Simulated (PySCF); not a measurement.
**Working out the ionisation energy of V**

V [Ar] 3d3 4s2 (4F) → V+ [Ar] 3d4 (5D). All numbers are calculated (PySCF 2.14, the non-relativistic Hamiltonian (point nucleus), in aug-cc-pwCVTZ (10s9p7d4f3g, 127 functions)). Frozen: [Ne]. Energies in hartree (1 hartree = 27.21139 eV):

```
            part    V (lower)   V+ (upper)
             UHF  -942.892786  -942.675317
CCSD correlation    -0.447285    -0.428147
             (T)    -0.014589    -0.011217
```

Q: What does Hartree-Fock give?

A: (-942.675317) − (-942.892786) = 0.217469 hartree = 5.918 eV.

Q: What do CCSD and CCSD(T) give?

A: The CCSD correlation energies differ by 0.019138 hartree = 0.521 eV and the triples by 0.003372 hartree = 0.092 eV, so CCSD gives 6.439 eV and CCSD(T) 6.531 eV.

Measured between the centres of the two terms (NIST): 6.732 eV, so CCSD(T) (valence and next inner shell) is off by -0.201 eV.

The calculation is non-relativistic.

What remains against the reference includes basis incompleteness, the frozen core and higher excitations.

Of two of the runs behind this (PySCF), the shorter took 5.6 min of wall time and the longer 6 min, on one thread of Arm Neoverse V1. The hosts were shared with other jobs. Work shared with other runs, such as the integrals, isn't counted.
